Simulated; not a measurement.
A set of 12 reactions (hydrolysis), with CCSD(T)/CBS values in kJ/mol:

| reaction | ΔE |
| --- | --- |
| `[NH2][Ti]([NH2])([NH2])[OH]` + H₂O → `[NH2][Ti]([NH2])([OH])[OH]` + NH₃ | -55.2 |
| `C[SiH2]S[SiH2]Cl` + H₂O → `O[SiH2]S[SiH2]Cl` + CH₄ | -102.2 |
| `B[SiH](F)[SiH2][SiH3]` + H₂O → `O[SiH](F)[SiH2][SiH3]` + BH₃ | -118.4 |
| `[CH3][Zn][CH2][InH2]` + H₂O → `[CH3][Zn][CH2]O` + `[InH3]` | 138.9 |
| `[OH][Ti]([F])([F])[Cl]` + H₂O → `[OH][Ti]([OH])([F])[F]` + HCl | 27.7 |
| `[OH][Nb]([OH])([Cl])([Cl])[Cl]` + H₂O → `[OH][Nb]([OH])([OH])([Cl])[Cl]` + HCl | 25.3 |
| `C[BH][Sb]([F])[F]` + H₂O → `[OH][Sb]([F])[F]` + `BC` | -71.6 |
| `N[AsH][GaH2]` + H₂O → `N[AsH]O` + `[GaH3]` | 49.5 |
| `C[O][W](=[NH])(=[NH])[F]` + H₂O → `C[O][W](=[NH])(=[NH])[OH]` + H–F | 28.1 |
| `[Cl][SnH]([Br])[Br]` + H₂O → `[OH][SnH]([Cl])[Br]` + HBr | 77.2 |
| `C[SiH](C)[AlH][OH]` + H₂O → `[OH][AlH][OH]` + `C[SiH2]C` | -145.3 |
| `CCNCO` + H₂O → `OCNCO` + CH₄ | 8.3 |

Isolated molecules relaxed with PBE0-D4/def2-TZVP; ΔE leaves out vibrations. CBS: MP2 limit from def2 TZ/QZ plus the TZ coupled-cluster correction, frozen cores. This one scheme is used for every species. Functionals use def2-TZVPP. B3LYP here is the variant with VWN-RPA as its local correlation; programs differ in this. def2 core potentials past Kr. For As, Br, Ga, In, Nb, Sb, Sn, Ti, W outer-core shells are correlated without core-valence functions, which leaves a few kJ/mol of doubt a bond. Scalar relativity is left out up to krypton. One conformer a species, not always the lowest.

(1) Give the mean, mean absolute and largest difference (level minus CCSD(T)/CBS, kJ/mol) for: PBE0-D4, B3LYP-D4, ωB97M-V, r2SCAN, PBE0, B3LYP, HF/def2-TZVPP, SCS-MP2/def2-TZVPP, CCSD/def2-TZVPP, CCSD(T)/def2-TZVPP, MP2/def2-QZVPP, SCS-MP2/def2-QZVPP, MP2/CBS(def2), CCSD/CBS(def2). (An estimate is asked.)

The largest T1 diagnostic in the set is 0.024, for `[NH2][Ti]([NH2])([NH2])[OH]` (customary mark 0.02).

CCSD(T)/CBS is a level of theory with its own doubt, and the functionals carry their triple-zeta basis error, so these figures describe this set and don't rank the functionals.

Results:

(1) The program gave:
| level | mean | mean absolute | largest |
| --- | --- | --- | --- |
| PBE0-D4 | 1.3 | 6.4 | -18.4 |
| B3LYP-D4 | -5.8 | 6.8 | -25.4 |
| ωB97M-V | -7.0 | 8.0 | -20.5 |
| r2SCAN | -5.4 | 7.3 | -19.4 |
| PBE0 | -0.6 | 6.2 | -21.2 |
| B3LYP | -8.9 | 10.6 | -30.2 |
| HF/def2-TZVPP | -14.6 | 16.4 | -34.6 |
| SCS-MP2/def2-TZVPP | -6.5 | 6.8 | -14.1 |
| CCSD/def2-TZVPP | -5.3 | 5.5 | -11.2 |
| CCSD(T)/def2-TZVPP | -3.6 | 3.7 | -8.8 |
| MP2/def2-QZVPP | -0.3 | 5.4 | 13.8 |
| SCS-MP2/def2-QZVPP | -4.7 | 5.3 | -12.5 |
| MP2/CBS(def2) | 1.4 | 5.7 | 16.8 |
| CCSD/CBS(def2) | -1.7 | 2.3 | -7.7 |

Wall times of runs on species here (2 to 14 atoms): PBE0-D4/def2-TZVPP single point (35 runs), 0.15 to 6.5 s each on 2 to 4 threads, plus one NVIDIA H100 GPU for one of the runs; B97M-V/def2-TZVPP single point (31 runs), 0.45 to 15 s each on 2 to 4 threads; MP2/def2-QZVPP single point (22 runs), 5.5 to 37 s each on 2 to 4 threads, plus one NVIDIA H100 GPU for one of the runs; PBE0-D4/def2-TZVP vibrational analysis (31 runs), 0.8 s to 4.3 min each on 2 to 4 threads, plus one NVIDIA H100 GPU for one of the runs. They ran on various AMD EPYC, Arm Neoverse and Intel Xeon processors (where recorded). Some hosts and some GPUs were shared with other jobs. The program was a development build.
